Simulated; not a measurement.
Reactions of `N[SiH2]P`.

Program: an electronic-structure code. Geometries: PBE0-D4/def2-TZVP. ΔE: electronic, gas phase. CBS: MP2 limit from def2 TZ/QZ plus the TZ coupled-cluster correction, frozen cores. This one scheme is used for every species. Functionals use def2-TZVPP. For Ge outer-core shells are correlated without core-valence functions, which leaves a few kJ/mol of doubt a bond. Scalar relativity is left out up to krypton. Each species was taken in one conformer, which may not be the lowest.

```json
{"reaction": "`N[SiH2]P` + `O[SiH2]F` → `F[SiH2]OP` + `N[SiH3]`", "PBE0-D4 (eV)": "0.47", "r2SCAN-D4 (eV)": "0.43", "ωB97M-V (eV)": "0.32", "PBE-D4 (eV)": "0.50", "CCSD(T)/CBS(def2) (eV)": "0.37"}
{"reaction": "`N[SiH2]P` + `NC[S][GeH3]` → `NCSP` + `N[SiH2][GeH3]`", "PBE0-D4 (eV)": "0.31", "r2SCAN-D4 (eV)": "0.30", "ωB97M-V (eV)": "0.37", "PBE-D4 (eV)": "0.25", "CCSD(T)/CBS(def2) (eV)": "0.36"}
{"reaction": "`N[SiH2]P` + `N=C(F)S` → `N=C(F)S[SiH2]N` + PH₃", "PBE0-D4 (eV)": "-0.49", "r2SCAN-D4 (eV)": "-0.52", "ωB97M-V (eV)": "-0.57", "PBE-D4 (eV)": "-0.48", "CCSD(T)/CBS(def2) (eV)": "-0.54"}
{"reaction": "`N[SiH2]P` + `C[SiH3]` → `C[SiH2]P` + `N[SiH3]`", "PBE0-D4 (eV)": "-0.01", "r2SCAN-D4 (eV)": "-0.01", "ωB97M-V (eV)": "-0.01", "PBE-D4 (eV)": "0.00", "CCSD(T)/CBS(def2) (eV)": "-0.02"}
{"reaction": "`N[SiH2]P` + `CNC` → `CN(C)P` + `N[SiH3]`", "PBE0-D4 (eV)": "0.45", "r2SCAN-D4 (eV)": "0.43", "ωB97M-V (eV)": "0.33", "PBE-D4 (eV)": "0.46", "CCSD(T)/CBS(def2) (eV)": "0.37"}
{"reaction": "`N[SiH2]P` + `N[SiH2]S[SiH2]F` → `N[SiH2]S[SiH2]N` + `F[SiH2]P`", "PBE0-D4 (eV)": "-0.07", "r2SCAN-D4 (eV)": "-0.06", "ωB97M-V (eV)": "-0.07", "PBE-D4 (eV)": "-0.07", "CCSD(T)/CBS(def2) (eV)": "-0.06"}
{"reaction": "`N[SiH2]P` + `N[SiH2]F` → `F[SiH2]NP` + `N[SiH3]`", "PBE0-D4 (eV)": "0.52", "r2SCAN-D4 (eV)": "0.51", "ωB97M-V (eV)": "0.41", "PBE-D4 (eV)": "0.55", "CCSD(T)/CBS(def2) (eV)": "0.44"}
{"reaction": "`N[SiH2]P` + `N[Si](O)(F)F` → `N[SiH2]O[Si](N)(F)F` + PH₃", "PBE0-D4 (eV)": "-1.04", "r2SCAN-D4 (eV)": "-1.12", "ωB97M-V (eV)": "-1.19", "PBE-D4 (eV)": "-0.97", "CCSD(T)/CBS(def2) (eV)": "-1.16"}
{"reaction": "`N[SiH2]P` + `F[SiH2]O[SiH3]` → `N[SiH2][SiH2]F` + `[SiH3]OP`", "PBE0-D4 (eV)": "1.76", "r2SCAN-D4 (eV)": "1.84", "ωB97M-V (eV)": "1.81", "PBE-D4 (eV)": "1.68", "CCSD(T)/CBS(def2) (eV)": "1.85"}
{"reaction": "`N[SiH2]P` + `C#C[SiH2]S[SiH3]` → `C#C[SiH2]P` + `N[SiH2]S[SiH3]`", "PBE0-D4 (eV)": "-0.13", "r2SCAN-D4 (eV)": "-0.13", "ωB97M-V (eV)": "-0.12", "PBE-D4 (eV)": "-0.13", "CCSD(T)/CBS(def2) (eV)": "-0.12"}
```

Largest T1 diagnostic: 0.014, for `N=C(F)S`.

Wall times of runs on species here (4 to 13 atoms): PBE-D4/def2-TZVPP single point (27 runs), 0.65 to 7 s each on 2 to 4 threads, plus one NVIDIA H100 GPU for 2 of the runs; r2SCAN-D4/def2-TZVPP single point (27 runs), 1.2 to 7.5 s each on 2 to 4 threads, plus one NVIDIA H100 GPU for 2 of the runs; PBE0-D4/def2-TZVP relaxation (27 runs), 2.5 to 74 s each on 2 to 4 threads, plus one NVIDIA H100 GPU for 2 of the runs; PBE0-D4/def2-TZVP vibrational analysis (22 runs), 8.5 s to 6.3 min each on 2 to 4 threads. They ran on various AMD EPYC, Arm Neoverse and Intel Xeon processors (where recorded). Some hosts and some GPUs were shared with other jobs. The program was a development build.
